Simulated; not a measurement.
Starting geometry of a relaxation: H7Si3 (intended: SMILES [SiH3][SiH][SiH3]), flat 2D drawing taken as the geometry.

```xyz
10

Si     1.9860     0.2308     0.0000
Si    -0.0003    -0.9160     0.0000
Si    -1.9866     0.2308     0.0000
H      3.2591     0.9658     0.0000
H      2.7199    -1.0403     0.0000
H      1.2512     1.5036     0.0000
H     -0.0003    -2.3966     0.0000
H     -3.2546     0.9629     0.0000
H     -2.7215    -1.0421     0.0000
H     -1.2531     1.5013     0.0000
```
Charge 0, spin multiplicity 2.

The numbers are results of PBE/def2-TZVP, unrestricted, not measurements.

After 25 energy evaluations the energy has fallen by 126.9 kcal/mol and the intended bonds are there. The end point (Cs): minimum.

Final geometry:
```xyz
10

Si     2.0046     0.1710     0.1253
Si    -0.0002    -0.4093    -0.9195
Si    -2.0046     0.1709     0.1261
H      3.1469    -0.0145    -0.8239
H      2.2746    -0.6534     1.3490
H      1.9402     1.6096     0.5312
H      0.0002    -1.8150    -1.4473
H     -3.1473    -0.0151    -0.8226
H     -2.2739    -0.6535     1.3500
H     -1.9407     1.6095     0.5318
```

At the end point <S²> = 0.75. The run left the plane of its flat start without a push: numerical noise or an electronic solution of lower symmetry broke it. Bonds are judged by distance (1.2 times the sum of covalent radii, 1.32 for bridging hydrogen, 1.5 where pieces are held stiffly; atoms across a flat four-ring of two O, N, S or halogen bridges, and doubly bridged s-block atoms, are not joined).
